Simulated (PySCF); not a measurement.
All values below come from B3LYP-D3(BJ)/def2-TZVP // PBE-D3(BJ)/def2-SVP run with PySCF. Isolated molecules, 0 K electronic values unless said otherwise. One relaxed conformer stands for a flexible species; it need not be the lowest. B3LYP has the VWN-RPA correlation part, as in Gaussian. 

Reference species: [Zr(CH3)3(H)] (neutral, multiplicity 1).

- HOMO–LUMO gap: 6.02 eV
- LUMO: -1.36 eV
- charge on the central atom (Mulliken): 1.29 e
- HOMO: -7.38 eV

Changed species: [Zr(CH3)2(H)2] (2 of 4 CH3 replaced by H; the reference has 1 of 4 CH3 replaced by H).

Question: What does the change do to the HOMO–LUMO gap, LUMO, charge on the central atom (Mulliken) and HOMO?

Answer: the HOMO–LUMO gap falls by 0.25 eV, to 5.77 eV; the LUMO falls by 0.51 eV, to -1.87 eV; the charge on the central atom (Mulliken) drops by 0.21 e, to 1.08 e; the HOMO falls by 0.26 eV, to -7.64 eV.
